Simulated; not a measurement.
A set of 12 reactions (redistribution), with CCSD(T)/CBS values in kJ/mol:

```tsv
reaction	ΔE
`CO[SiH](N)Cl` + `O[SiH2]O[SiH](O)O` → `N[SiH](O)Cl` + `CO[SiH2]O[SiH](O)O`	-2.8
`[OH][SnH]([Cl])[Br]` + `F[SiH]1C[SiH2]O1` → `[OH][Sn]([F])([Cl])[Br]` + `C1[SiH2]O[SiH2]1`	114.4
`C[SiH](F)N[SiH2]O` + `[OH][GaH][SiH2]F` → `O[SiH2][GaH][OH]` + `C[SiH](F)N[SiH2]F`	-9.5
`[NH2][Mo]([NH2])(=[O])=[S]` + `C=C(C)[SiH2][SiH3]` → `[CH3][Mo]([NH2])(=[O])=[S]` + `C=C(N)[SiH2][SiH3]`	75.2
`[SH][AlH][SH]` + `CNBS` → `C[NH][AlH][SH]` + `SBS`	71.8
`C[SiH](S)S` + `N[SiH](Cl)Cl` → `C[SiH](N)S` + `S[SiH](Cl)Cl`	17.7
`FC[S][AlH][F]` + `OB[SiH3]` → `O[BH][AlH][F]` + `FCS[SiH3]`	92.8
`Cl[CH2][GeH2][SeH]` + `NP(O)O` → `OP(O)[SeH]` + `[NH2][GeH2][CH2]Cl`	59.7
`[AlH2][NH][Si]1(Cl)CO1` + `BOC` → `CO[Si]1(Cl)CO1` + `B[NH][AlH2]`	-2.8
`O=C=[N][Zr]([F])([F])[F]` + `SB(Cl)Cl` → `[F][Zr]([F])([F])[SH]` + `O=C=NB(Cl)Cl`	18.3
`[OH][SnH]([Cl])[Br]` + `B[Si](C)(N)F` → `[Cl][SnH2][Br]` + `C[Si](N)(F)BO`	-110.9
`O[AsH]O` + `[NH2][Nb]([OH])([F])=[S]` → `N[AsH]O` + `[OH][Nb]([OH])([F])=[S]`	-33.1
```

Gas-phase electronic energies from the program, PBE0-D4/def2-TZVP geometries. CCSD(T)/CBS adds triple-zeta CCSD(T) − MP2 to the extrapolated MP2 energy (def2 sets, frozen cores). This one scheme is used for every species. DFT in def2-TZVPP. B3LYP here is the variant with VWN-RPA as its local correlation; programs differ in this. Elements past krypton have def2 core potentials. For As, Br, Ga, Ge, Mo, Nb, Se, Sn, Zr outer-core shells are correlated without core-valence functions, which leaves a few kJ/mol of doubt a bond. Scalar relativity is left out up to krypton. Each species was taken in one conformer, which may not be the lowest. Close contacts that the SMILES don't draw, and that count in the energies: Al···F 1.96 Å in `FC[S][AlH][F]`.

**Question.** Give the mean, mean absolute and largest difference (level minus CCSD(T)/CBS, kJ/mol) for: PBE0-D4, B3LYP-D4, ωB97X-V, B2PLYP, r2SCAN, B3LYP, HF/def2-TZVPP, CCSD(T)/def2-TZVPP, HF/def2-QZVPP, MP2/def2-QZVPP, SCS-MP2/def2-QZVPP, HF/CBS(def2), MP2/CBS(def2), CCSD/CBS(def2). (Estimate.)

**Answer.** The calculation gave: 
| level | mean | mean absolute | largest |
| --- | --- | --- | --- |
| PBE0-D4 | -2.2 | 3.2 | -11.9 |
| B3LYP-D4 | -2.3 | 2.9 | -8.3 |
| ωB97X-V | -0.9 | 2.0 | -5.7 |
| B2PLYP | -1.3 | 2.1 | -5.7 |
| r2SCAN | -1.5 | 2.4 | -6.3 |
| B3LYP | -2.8 | 3.1 | -9.3 |
| HF/def2-TZVPP | 0.8 | 5.5 | 12.1 |
| CCSD(T)/def2-TZVPP | -0.2 | 1.4 | -6.6 |
| HF/def2-QZVPP | 0.8 | 5.0 | 12.1 |
| MP2/def2-QZVPP | 0.8 | 1.2 | 5.8 |
| SCS-MP2/def2-QZVPP | 0.5 | 1.3 | 5.1 |
| HF/CBS(def2) | 0.9 | 5.0 | 12.1 |
| MP2/CBS(def2) | 0.9 | 1.3 | 5.6 |
| CCSD/CBS(def2) | 0.2 | 1.3 | 3.3 |

The largest T1 diagnostic in the set is 0.025, for `[CH3][Mo]([NH2])(=[O])=[S]` (customary mark 0.02).

CCSD(T)/CBS is a level of theory with its own doubt, and the functionals carry their triple-zeta basis error, so these figures describe this set and don't rank the functionals.

Wall-clock times of runs on species here (5 to 15 atoms): PBE0-D4/def2-TZVPP single point (47 runs), 1 to 16 s each on 2 to 4 threads, plus one NVIDIA H100 GPU for 5 of the runs; B3LYP-D4/def2-TZVPP single point (47 runs), 1.2 to 14 s each on 2 to 4 threads, plus one NVIDIA H100 GPU for 5 of the runs; CCSD(T)/def2-QZVPP single point (2 runs), 12 to 14 s each on one NVIDIA H100 GPU, with 2 threads; MP2/def2-QZVPP single point (45 runs), 3.9 to 48 s each on 2 to 4 threads, plus one NVIDIA H100 GPU for 6 of the runs; CCSD(T)/def2-TZVPP single point (47 runs), 2.5 s to 18 min each on 2 to 4 threads, plus one NVIDIA H100 GPU for 8 of the runs; PBE0-D4/def2-TZVP vibrational analysis (36 runs), 28 s to 5.3 min each on 2 to 4 threads, plus one NVIDIA H100 GPU for 3 of the runs. They ran on various AMD EPYC, Arm Neoverse and Intel Xeon processors (where recorded). Some hosts and some GPUs were shared, so the times are rough. The program was a development build.
